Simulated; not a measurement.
Species: Ra78+. Configuration: [He] 2s1 2p6 3d1 (not the ground configuration). Method: Dirac Kohn-Sham, PBE, spin-unpolarised, spherical densities, point nucleus; open shells are shared between the two j in proportion to 2j + 1; computed with a radial shooting solver on a logarithmic mesh with Libxc functionals.

Spin-orbit splittings of the eigenvalues, e(l+1/2) - e(l-1/2), with zeta = 2 splitting/(2l+1) and mean radii in bohr:

shell  occ.  splitting (eV)  zeta (eV)  <r> j=l-1/2  <r> j=l+1/2
2p        6            3212       2141      0.04823      0.05750
3p        0               ?          ?       0.1335       0.1471
3d        1           207.8      83.12       0.1245       0.1287

Estimate the 3p splitting.

Answer. 898.7 eV (zeta = 599.1 eV).

The calculation behind this took 0.07 s of wall time on one thread (processor not recorded).
